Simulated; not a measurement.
Program: an electronic-structure code. Geometries: PBE0-D4/def2-TZVP. ΔE: electronic, gas phase. CCSD(T)/CBS is the MP2 limit (def2-TZVPP, def2-QZVPP) plus CCSD(T) − MP2 in def2-TZVPP, frozen cores. This one scheme is used for every species. Functionals use def2-TZVPP. B3LYP here is the variant with VWN-RPA as its local correlation; programs differ in this. HSE06 is defined as in plane-wave codes. Elements past krypton have def2 core potentials. For Hf outer-core shells are correlated without core-valence functions, which leaves a few kJ/mol of doubt a bond. Each species was taken in one conformer, which may not be the lowest. Close contacts that the SMILES don't draw, and that count in the energies: H···Hf 2.70 Å in `C[S][Hf]([F])([F])[F]`.

Consider the ligand exchange at the Hf–S bond: `C[S][Hf]([F])([F])[F]` + NH₃ → `[NH2][Hf]([F])([F])[F]` + CH₃SH.

| level | ΔE (kJ/mol) | difference from CCSD(T)/CBS |
| --- | --- | --- |
| LDA (SPW92) | 23.5 | 0.9 |
| BLYP-D4 | 17.2 | -5.4 |
| r2SCAN-D4 | 25.5 | 2.9 |
| B97M-V | 27.0 | 4.4 |
| PBE0-D4 | 23.9 | 1.3 |
| B3LYP-D4 | 17.2 | -5.4 |
| r2SCANh-D4 | 24.9 | 2.3 |
| r2SCAN0-D4 | 24.0 | 1.4 |
| HSE06-D4 | 24.1 | 1.5 |
| BHLYP-D4 | 17.2 | -5.4 |
| CAM-B3LYP-D4 | 11.9 | -10.7 |
| ωB97X-V | 16.9 | -5.7 |
| ωB97M-V | 18.8 | -3.8 |
| B2PLYP | 17.3 | -5.3 |
| PBE-QIDH | 23.6 | 1.0 |
| PBE | 21.7 | -0.9 |
| BLYP | 11.7 | -10.9 |
| r2SCAN | 24.6 | 2.0 |
| PBE0 | 20.9 | -1.7 |
| B3LYP | 12.2 | -10.4 |
| r2SCANh | 23.9 | 1.3 |
| r2SCAN0 | 22.9 | 0.3 |
| HSE06 | 21.2 | -1.4 |
| BHLYP | 11.2 | -11.4 |
| CAM-B3LYP | 8.6 | -14.0 |
| LC-ωPBE | 12.9 | -9.7 |
| HF/def2-SVP | 1.4 | -21.2 |
| MP2/def2-SVP | 12.4 | -10.2 |
| CCSD/def2-SVP | 6.0 | -16.6 |
| HF/def2-TZVPP | 6.7 | -15.9 |
| MP2/def2-TZVPP | 25.7 | 3.1 |
| SCS-MP2/def2-TZVPP | 19.5 | -3.1 |
| CCSD/def2-TZVPP | 17.3 | -5.3 |
| CCSD(T)/def2-TZVPP | 22.2 | -0.4 |
| HF/def2-QZVPP | 6.4 | -16.2 |
| MP2/def2-QZVPP | 25.8 | 3.2 |
| SCS-MP2/def2-QZVPP | 19.6 | -3.0 |
| HF/CBS(def2) | 6.3 | -16.3 |
| MP2/CBS(def2) | 26.1 | 3.5 |
| CCSD/CBS(def2) | 17.6 | -5.0 |
| CCSD(T)/CBS | 22.6 | 0 |

Largest T1 diagnostic among the species: 0.016.

At CCSD(T), def2-SVP lies −12.6 kJ/mol from the extrapolated value and def2-TZVPP −0.4 kJ/mol. The D4 term adds +5.0 kJ/mol with B3LYP and +2.9 kJ/mol with PBE0; it sums over pairs of atoms, weighted by their polarisabilities, and B3LYP, whose exchange is more repulsive, gets the larger term. Leaving LDA and LC-ωPBE aside and taking each functional with its dispersion term where it has one, the values spread over 15.1 kJ/mol, from CAM-B3LYP-D4 to B97M-V.

CCSD(T)/CBS has its own doubt, a few kJ/mol and more with outer-core shells, so smaller differences from it don't rank the levels.

Wall-clock times of runs on species here (4 to 9 atoms): BLYP-D4/def2-TZVPP single point (4 runs), 0.3 to 3.5 s each on 2 to 4 threads; CAM-B3LYP-D4/def2-TZVPP single point (4 runs), 0.45 to 7 s each on 2 to 4 threads; r2SCANh-D4/def2-TZVPP single point (4 runs), 0.65 to 9.5 s each on 2 to 4 threads; CCSD(T)/def2-SVP single point (4 runs), 0.2 to 23 s each on 2 to 4 threads; MP2/def2-QZVPP single point (2 runs), 4.6 to 9.5 s each on 2 to 4 threads, plus one NVIDIA H100 GPU for one of the runs; CCSD(T)/def2-QZVPP single point (2 runs), 10 to 14 s each on 2 to 4 threads. They ran on various AMD EPYC, Arm Neoverse and Intel Xeon processors (where recorded). Some hosts and some GPUs were shared, and the program was a development build.
